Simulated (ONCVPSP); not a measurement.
**Pseudopotential generation for hafnium: ONCV, PBEsol, scalar-relativistic.**

ONCVPSP 4.0.1 input, shortened (lines: element, Z, core and valence counts, functional; n l f; lmax; l rc ep ncon nbas qcut; lloc lpopt rc5 dvloc0; l nproj debl; icmod fcfact rcfact), PBEsol, scalar-relativistic:

```
  Hf 72.00   12    2  -116133      upf
    1    0    2.00
    2    0    2.00
    2    1    6.00
    3    0    2.00
    3    1    6.00
    3    2   10.00
    4    0    2.00
    4    1    6.00
    4    2   10.00
    4    3   14.00
    5    0    2.00
    5    1    6.00
    5    2    2.00
    6    0    2.00
    2
    0    2.15    0.00    4    7    2.60
    1    2.25    0.46    3    7    3.20
    2    2.05    0.00    4    8    5.10
    4    5    1.45   -1.00
    0    3    2.50
    1    2    1.00
    2    3    3.40
    0    0.00    0.00
```

All-electron outer shells of the reference configuration (PBEsol, scalar-relativistic, ld1.x):

```json
{"shell": "4f", "level (eV)": "-16.86", "outermost node (bohr)": "–", "outermost maximum (bohr)": "0.45"}
{"shell": "6s", "level (eV)": "-5.13", "outermost node (bohr)": "1.37", "outermost maximum (bohr)": "2.89"}
{"shell": "5d", "level (eV)": "-2.71", "outermost node (bohr)": "0.67", "outermost maximum (bohr)": "1.69"}
```

Task: Does the generator finish with these settings?

Result: No. ONCVPSP 4.0.1 stopped with "optimize: ERROR ps0norm > uunorm, code will stop": the continuity conditions at rc already need more norm inside rc than the all-electron wave has, so norm conservation cannot be met. It happened in the s channel.

Timing: the ONCVPSP run behind this lasted 0.54 s of wall time on one thread (processor not recorded).
